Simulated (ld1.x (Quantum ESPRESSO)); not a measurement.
# LDA (PZ) PAW dataset for hydrogen (H), fully relativistic all-electron reference.

* Element: H (Z = 1)
* Generator: ld1.x (Quantum ESPRESSO) 7.5
* Type: PAW
* Functional: LDA (PZ)
* Relativity: fully relativistic
* Frozen core: none
* Valence charge: 1
* Reference configuration: 1s1
* Partial waves: 1s (bound): rcut 1.15, rcutus 1.50 bohr; 1s channel at 1.85 Ry: rcut 1.15, rcutus 1.50 bohr
* Local potential: all-electron potential smoothed inside 1.40 bohr (lloc = -1)
* Core correction: none
* Augmentation charge: PSQ, inside the norm-conserving radii

Open shells are filled in proportion to 2j + 1 (rel_dist='average').

(1) Estimate the cutoffs (Ry, on a coarse ladder) from which the occupation-weighted sum of valence levels, in a spherical-Bessel basis at the reference potential, stays within 10 and 1 mRy of its value at 400 Ry.

(2) Does the potential have ghost states?

(3) Is the overlap operator S = 1 + Σ q|β⟩⟨β| positive definite (Bessel basis up to 400 Ry)?

## Answers

(1) 10 Ry and 18 Ry.

(2) No extra level below or beside the all-electron valence levels (s, p, d, f tested).

(3) Yes: its lowest eigenvalue is 0.99 (s channel).

Cost: the run behind this needed 0.25 s (wall time) on one thread (processor not recorded).
